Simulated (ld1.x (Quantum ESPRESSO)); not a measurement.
## Configuration tests for francium (TM)

```
Element                 : Fr
Generator               : ld1.x (Quantum ESPRESSO) 7.5
Type                    : norm-conserving Troullier–Martins (Kleinman–Bylander form)
Functional              : LDA (PZ)
Relativity              : non-relativistic
Frozen core             : [Xe] 4f14 5d10
Valence charge          : 9
Reference configuration : 6s2 6p6 6d0 7s0.5 7p0.5
Partial waves           : 6s (bound): rc 1.90 bohr; 6p (bound): rc 3.10 bohr; 6d (bound, empty): rc 3.75 bohr
Local potential         : all-electron potential smoothed inside 2.20 bohr (lloc = -2)
Core correction         : Bessel-smoothed model core inside 1.90 bohr
```

Occupied shells without a wave of their own: 7p, 7s. They enter only through the test configuration that unscreens the potential, and ld1.x also counts them in the model core charge.

Energies are relative to the spin-unpolarised reference configuration 6s2 6p6 6d0 7s0.5 7p0.5; without spin polarisation the order of configurations can differ from experiment. Spin-polarised rows fill each open shell by Hund’s rule, majority spin first. Not all tests gave a result: 1 of 9 tests not solved or not reliable. Left out of the table: 6s2 6p6 6d0 7s0.5 7p0 (solver errors, printed error -2.3 eV).

ld1.x takes every shell without a wave as core, so the model core holds the 7p, 7s electrons as well and exchange and correlation see them twice. This cancels in the reference configuration, but the file is broken for other ones, and its errors say nothing about a proper core correction.

```tsv
valence configuration	charge	ΔE all-electron (eV)	error AE − PS (meV)
6s2 6p6 6d0 7s1 7p0	0	-0.620	-5.9
6s2 6p6 6d0 7s0 7p0	+1	3.082	-214
6s2 6p5 6d0 7s1 7p0	+1	16.064	-43
6s2 6p6 6d0.5 7s0.5 7p0	0	-0.026	-13
6s2 6p6 6d1 7s0 7p0	0	0.580	-24
6s2 6p6 6d0 7s0 7p1	0	0.632	-9.3
6s2 6p6 6d0 7s0.5 7p0.5 (spin-polarised)	0	-0.081	-25
6s2 6p6 6d0 7s1 7p0 (spin-polarised)	0	-0.718	-34
```

Levels in the configuration 6s2 6p6 6d0.5 7s0.5 7p0:

```csv
level,all-electron (eV),pseudo (eV)
6s,-22.549,-22.617
6p,-12.355,-12.418
6d,-0.737,-0.791
7s,-1.942,-2.013
```

These tests converged, but a pseudo level misses the all-electron one widely, so the file describes the atom poorly there or has found another state: 6s2 6p6 6d0 7s0 7p0: empty 7s by 2.7 eV.

The run behind this needed 4.2 s on one thread (processor not recorded).
